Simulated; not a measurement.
All-electron atom: Ts in [Rn] 5f14 6d10 7s2 7p5 (a chosen configuration; the ground configuration is not known). Method: scalar-relativistic Kohn-Sham, PBE, spin-unpolarised, spherical densities, finite nucleus; Fermi nuclear charge, rms radius 6.13 fm (estimated from 0.836 A^(1/3) + 0.57 fm); computed with a radial shooting solver on a logarithmic mesh with Libxc functionals.

Normalised radial functions P(r) = r R(r), r in bohr:

```
   r/bohr * 5d, o 6s, + 6d (the largest magnitude, 1.6, reaches the edge; | marks zero, & curves that meet)
 0.001114                             &  o
 0.001307                             &  o
 0.001533                             &   o
 0.001785                             &   o
 0.002095                             &   o
 0.002458                             &   o
 0.002885                             &   o
 0.003386                             &   o
 0.003973                             &  o
 0.004625                             &  o
 0.005428                             &  o
  0.00637                             & o
 0.007475                             &o
 0.008772                             &
  0.01029                            o+*
  0.01198                           o +*
  0.01406                          o  |&
   0.0165                         o   |+*
  0.01937                        o    |+ *
  0.02273                        o    |+  *
  0.02646                        o    | +  *
  0.03105                         o   | +   *
  0.03644                           o |  +    *
  0.04276                             |o  +     *
  0.05018                             |   &      *
  0.05888                             |    +o     *
  0.06855                             |    + o    *
  0.08044                             |   +  o  *
   0.0944                             | + o *
   0.1108                            o+*
     0.13                       &   + |
   0.1526                 *  o   +    |
   0.1776             *      o  +     |
   0.2084             *         +o    |
   0.2446                  *       +  |  o
    0.287                           * |+        o
   0.3368                             |    +    *   o
   0.3921                             |       +  o        *
   0.4601                             |  o     +                *
     0.54                     o       |     +                    *
   0.6337           o                 |+                     *
   0.7436      o                +     |                *
   0.8727       o         +           |          *
    1.016           o +               |     *
    1.192            +     o          |  *
    1.399             +         o     |*
    1.642                +         o  *
    1.927                    +       o*
    2.261                       +     &
    2.632                         +   &
    3.089                           + &
    3.625                            +&
    4.254                             &
    4.992                             &
    5.858                             &
    6.819                             &
    8.003                             &
    9.391                             &
```

5d: eigenvalue -370.68 eV, 2 radial nodes at r = 0.113, 0.294 bohr, <r> = 0.544 bohr, 90 % of the charge inside 0.780 bohr. 6s: eigenvalue -206.07 eV, 5 radial nodes at r = 0.00898, 0.0407, 0.107, 0.233, 0.480 bohr, <r> = 0.822 bohr, 90 % of the charge inside 1.15 bohr. 6d: eigenvalue -31.191 eV, 3 radial nodes at r = 0.112, 0.281, 0.645 bohr, <r> = 1.35 bohr, 90 % of the charge inside 1.97 bohr.

Cost: the calculation behind this took 0.15 s on one thread (processor not recorded).
